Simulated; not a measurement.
Final energies of RhC in kcal/mol relative to the state "doublet", each level at its own relaxed geometry (unnamed code in def2-TZVP with def2 ECPs; the program runs unrestricted). These are local relaxations, not a global search.

The multiplicity alone is fixed; the levels may sit in different spatial states of the open shells. CCSD(T) was run as well and is left out as doubtful (T1 = 0.082).

The structure taken as zero, at PBE0/def2-TZVP with def2 ECPs:

```xyz
2

Rh    -0.0156    -0.0072    -0.7952
C      0.0156     0.0072     0.7952
```
Charge 0, spin multiplicity 2.

```json
[
 {"state": "doublet", "ends at PBE0 as": "bonds of the start (C∞v)", "PBE": "0.0", "r2SCAN": "0.0", "B3LYP (VWN5)": "0.0", "PBE0": "0.0"},
 {"state": "quartet", "ends at PBE0 as": "bonds of the start (C∞v)", "PBE": "45.7", "r2SCAN": "37.9", "B3LYP (VWN5)": "40.0", "PBE0": "38.6"},
 {"state": "sextet", "ends at PBE0 as": "bonds of the start (C∞v)", "PBE": "102.3", "r2SCAN": "84.2", "B3LYP (VWN5)": "88.2", "PBE0": "82.0"}
]
```

Spin–orbit coupling is left out, which matters for heavy atoms.
